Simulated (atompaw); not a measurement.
**Logarithmic derivatives: Pu (Z = 94), PAW (atompaw)**

| Quantity | Value |
| --- | --- |
| Element | Pu |
| Generator | atompaw 4.2.0.5 |
| Type | PAW |
| Functional | PBEsol |
| Relativity | scalar-relativistic |
| Frozen core | [Xe] 4f14 5d10 |
| Valence charge | 16 |
| Reference configuration | 5f6 6s2 6p6 6d1 7s1 7p0 |
| Partial waves | 6s (bound): rc 2.70 bohr; 7s (bound): rc 3.00 bohr; 6p (bound): rc 3.00 bohr; 7p (bound, empty): rc 2.70 bohr; 6d (bound): rc 3.00 bohr; 6d channel at 0.4 Ry: rc 3.00 bohr; 5f (bound): rc 3.00 bohr; 5f channel at 0.35 Ry: rc 1.60 bohr |
| Local potential | troulliermartins scheme with l = 4 at 0 Ry, radius 2.80 bohr |
| Core correction | smooth core density matched at 2.20 bohr |
| Augmentation charge | besselshape compensation charge, radius 2.60 bohr; PAW radius 3.00 bohr; waves and projectors: custom polynom2 7 10 vanderbiltortho |

The phase is arctan(r·u′/u) with u = r·R(r), unwrapped; energies in Ry, scanned from -6 to 5 Ry. A pole is an energy at which the radial function vanishes at the test radius. The pseudo phase is shifted by a multiple of π to meet the all-electron one at the reference energy, and phase errors are pseudo minus all-electron; the curves can meet again beyond the range given. Levels narrower than the energy grid can be missing from the lists of poles.

| channel | radius (bohr) | reference energy (Ry) | poles, all-electron | poles, pseudo | unbroken range about the reference energy with phases within 0.05 rad | phase error 1 Ry above the reference energy (rad) |
| --- | --- | --- | --- | --- | --- | --- |
| s | 3.01 | -0.27 | -3.52, 2.42 | -3.52, 1.69, 3.80 | below 1.2 | -0.033 |
| p | 3.01 | -0.07 | -1.39, 4.23 | -1.39, 1.69 | below 0.9 | -0.056 |
| d | 3.01 | -0.08 | 0.99 | 0.99 | below 3.0 | -0.000 |
| f | 3.01 | -0.11 | -0.01, 4.00 | -0.01 | below 1.4 | +0.004 |

Phases in the p channel:

```
E (Ry)  all-electron  pseudo
 -6.00         1.425   1.428
 -5.52         1.418   1.420
 -5.04         1.409   1.411
 -4.56         1.398   1.401
 -4.08         1.385   1.387
 -3.60         1.367   1.369
 -3.12         1.340   1.342
 -2.64         1.293   1.295
 -2.16         1.162   1.164
 -1.68        -0.977  -0.976
 -1.20        -1.659  -1.659
 -0.72        -1.767  -1.767
 -0.24        -1.852  -1.852
  0.24        -1.972  -1.972
  0.72        -2.224  -2.236
  1.20        -2.980  -3.283
  1.68        -4.019  -4.697
  2.16        -4.389  -6.450
  2.64        -4.535  -7.379
  3.12        -4.613  -7.584
  3.60        -4.664  -7.676
  4.08        -4.702  -7.729
  4.56        -4.734  -7.766
```

Cost: the atompaw run behind this took 2.4 min on one thread (processor not recorded).
